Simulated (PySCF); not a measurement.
Highest orbital energy against ionisation energy along the 6p block

Calculated with PySCF 2.14, no spin-orbit coupling. Each cell gives −ε(HOMO) / ΔSCF in eV; NIST values include spin-orbit coupling, (s) semi-empirical, (t) theoretical.

```json
{"species": "Tl (def2-TZVPPD with the def2 core potential (60 electrons), ECP)", "UHF": "5.237 / 5.010", "LDA": "2.754 / 5.582", "PBE": "2.680 / 5.421", "PBE0": "3.425 / 5.438", "r2SCAN": "2.898 / 5.498", "NIST (lowest levels)": "6.108"}
{"species": "Pb (def2-TZVPPD with the def2 core potential (60 electrons), ECP)", "UHF": "6.935 / 6.566", "LDA": "4.000 / 7.161", "PBE": "3.908 / 6.977", "PBE0": "4.788 / 7.015", "r2SCAN": "4.192 / 7.092", "NIST (lowest levels)": "7.417"}
{"species": "Bi (def2-TZVPPD with the def2 core potential (60 electrons), ECP)", "UHF": "8.680 / 8.213", "LDA": "5.281 / 8.757", "PBE": "5.183 / 8.569", "PBE0": "6.198 / 8.642", "r2SCAN": "5.552 / 8.762", "NIST (lowest levels)": "7.286"}
{"species": "Po (def2-TZVPPD with the def2 core potential (60 electrons), ECP)", "UHF": "7.939 / 7.257", "LDA": "5.147 / 8.604", "PBE": "4.974 / 8.303", "PBE0": "5.924 / 8.283", "r2SCAN": "5.168 / 8.244", "NIST (lowest levels)": "8.418"}
{"species": "At (def2-TZVPPD with the def2 core potential (60 electrons), ECP)", "UHF": "9.762 / 8.975", "LDA": "6.520 / 10.258", "PBE": "6.341 / 9.949", "PBE0": "7.415 / 9.961", "r2SCAN": "6.588 / 9.920", "NIST (lowest levels)": "9.318"}
{"species": "Rn (def2-TZVPPD with the def2 core potential (60 electrons), ECP)", "UHF": "11.634 / 10.760", "LDA": "7.915 / 11.921", "PBE": "7.741 / 11.616", "PBE0": "8.944 / 11.671", "r2SCAN": "8.074 / 11.668", "NIST (lowest levels)": "10.748"}
```

Task: How far is −ε(HOMO) from ΔSCF on average for each method, and why?

Result: UHF 0.57 eV; LDA -3.44 eV; PBE -3.33 eV; PBE0 -2.39 eV; r2SCAN -3.12 eV. Hartree-Fock orbital energies lack relaxation and so exceed the ΔSCF value; semilocal functionals have convex E(N) from self-interaction, so their HOMO lies far too high; exact exchange moves hybrids part of the way back.
